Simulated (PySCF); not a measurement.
Below is a simulated gas-phase Cl 2p photoelectron spectrum of TiMe2Cl2 (`[CH3][Ti]([CH3])([Cl])[Cl]`).

Every computed line was given a Gaussian of 0.7 eV full width at half maximum and an area set by the number of equivalent atoms (split 2:1 within a doublet); the highest printed point is 100. Method used: delta-SCF UKS SCAN, pcX-2 on the ionised atom (unc-x2c-TZVPall on a metal), pcseg-1 elsewhere, spin-free X2C in PySCF.

binding energy (eV), intensity and a bar:
```
    204.5          1 
    204.6          1 
    204.7          4 #
    204.8          8 ##
    204.9         17 #####
    205.0         30 #########
    205.1         48 ##############
    205.2         68 ####################
    205.3         87 ##########################
    205.4         98 ##############################
    205.5        100 ##############################
    205.6         91 ###########################
    205.7         73 ######################
    205.8         53 ################
    205.9         34 ##########
    206.0         20 ######
    206.1         10 ###
    206.2          5 #
    206.3          3 #
    206.4          3 #
    206.5          6 ##
    206.6         11 ###
    206.7         19 ######
    206.8         29 #########
    206.9         39 ############
    207.0         47 ##############
    207.1         50 ###############
    207.2         48 ###############
    207.3         42 ############
    207.4         32 ##########
    207.5         22 #######
    207.6         13 ####
    207.7          7 ##
    207.8          4 #
    207.9          2 
    208.0          1 
    208.1          0
```

Count the maxima, the lines and the sites behind this envelope.

The curve has 2 maxima (at 205.5 and 207.1 eV). Under it lie 2 lines from 1 inequivalent chlorine site, drawn as a 2p3/2, 2p1/2 pair.

Decompose the envelope and assign each component. Bonds: Ti1–C2, Ti1–C6, Ti1–Cl10, Ti1–Cl11. Hydrogens: H3, H4, H5 on C2; H7, H8, H9 on C6.

```csv
position (eV),relative area,line,atoms,environment
205.46,1.33,Cl 2p3/2,Cl10/Cl11,chlorine bonded to Ti
207.12,0.67,Cl 2p1/2,Cl10/Cl11,chlorine bonded to Ti
```

Shake-up satellites, vibrational structure and lifetime widths aren't simulated. Atoms equivalent by their bonding share one computed value, that of the first of them. Spin–orbit and ligand-field terms were added within each 2p shell after the spin-free SCF. 2p1/2 minus 2p3/2 (ligand field included): Cl 1.65 eV. Isolated species at its PBE0-D3(BJ)/def2-SVP geometry, gas phase. Metal 2p energies of this one-determinant scheme are less reliable than its 1s energies.

The run took 70 s wall on Arm Neoverse N1, one thread (shared host), and the process peaked at 0.54 GiB of memory.
